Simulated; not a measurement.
Fr II, configuration [Rn]. All-electron calculation, scalar-relativistic Kohn-Sham, PBE, spin-polarised, spherical densities, finite nucleus; Fermi nuclear charge, rms radius 5.6951 fm. Program: a radial shooting solver on a logarithmic mesh with Libxc functionals.

Radial electron density D(r) = 4 pi r^2 rho(r):

r (bohr),D(r) (e/bohr)
0.00299,63.39
0.00402,83.51
0.005448,104.0
0.007324,118.8
0.009926,123.5
0.01335,117.1
0.01809,109.3
0.02432,117.2
0.03296,146.4
0.04431,167.8
0.06005,152.3
0.08074,132.2
0.1094,152.0
0.1471,150.9
0.1978,102.7
0.2681,102.0
0.3604,105.5
0.4884,57.92
0.6567,34.64
0.89,26.79
1.197,14.06
1.622,7.583
2.18,4.620
2.955,1.728
3.973,0.3322
5.384,0.02542
7.239,0.0006499

D(r) has 4 maxima, at r = 0.00954, 0.0457, 0.127, 0.320 bohr, and minima at 0.0188, 0.0814, 0.228 bohr, inside which lie 1.85, 10.95, 30.12 electrons.

The calculation behind this took 0.39 s of wall time on one thread (processor not recorded).
